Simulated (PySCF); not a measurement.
Isomers of C5H3F2N, one conformer each; single-point electronic energies without zero-point terms and without any empirical dispersion term.

Computed with PySCF at wB97X-D/pcSseg-2, non-relativistic, each on one gas-phase PBE0-D3(BJ)/def2-TZVP geometry that isn't relaxed in the solvent. The solvent is an IEF-PCM continuum (cavity from Bondi-type radii × 1.2). Specific hydrogen bonds and non-electrostatic terms are outside this model.

```json
{"isomer": "2,6-difluoropyridine (`Fc1cccc(F)n1`)", "relative energy, gas (kJ/mol)": "0.0", "dipole (D)": "3.82"}
{"isomer": "2,4-difluoropyridine (`Fc1ccnc(F)c1`)", "relative energy, gas (kJ/mol)": "19.2", "dipole (D)": "2.09"}
{"isomer": "2,5-difluoropyridine (`Fc1ccc(F)nc1`)", "relative energy, gas (kJ/mol)": "31.8", "dipole (D)": "2.41"}
{"isomer": "2,3-difluoropyridine (`Fc1cccnc1F`)", "relative energy, gas (kJ/mol)": "40.6", "dipole (D)": "3.48"}
{"isomer": "3,5-difluoropyridine (`Fc1cncc(F)c1`)", "relative energy, gas (kJ/mol)": "57.7", "dipole (D)": "0.94"}
```

How do the relative energies look in chloroform (ε = 4.711)?

```tsv
isomer	relative energy, solvent (kJ/mol)	E(solvent) − E(gas) (kJ/mol)	dipole in solvent (D)
2,6-difluoropyridine (`Fc1cccc(F)n1`)	0.0	-14.8	4.72
2,4-difluoropyridine (`Fc1ccnc(F)c1`)	19.7	-14.3	2.63
2,5-difluoropyridine (`Fc1ccc(F)nc1`)	31.7	-14.9	3.04
2,3-difluoropyridine (`Fc1cccnc1F`)	41.0	-14.4	4.31
3,5-difluoropyridine (`Fc1cncc(F)c1`)	59.5	-12.9	1.28
```

The order is unchanged. The gains span 2.0 kJ/mol, the gas-phase energies 57.7 kJ/mol.

Time and hardware: 10 timed runs behind this (wB97X-D/pcSseg-2 NMR shielding; inputs of 11 atoms) took 54 s to 1.8 min of wall time each (median 62 s), on one thread of various AMD EPYC and Arm Neoverse processors. The hosts were shared with other jobs, which can slow a run.
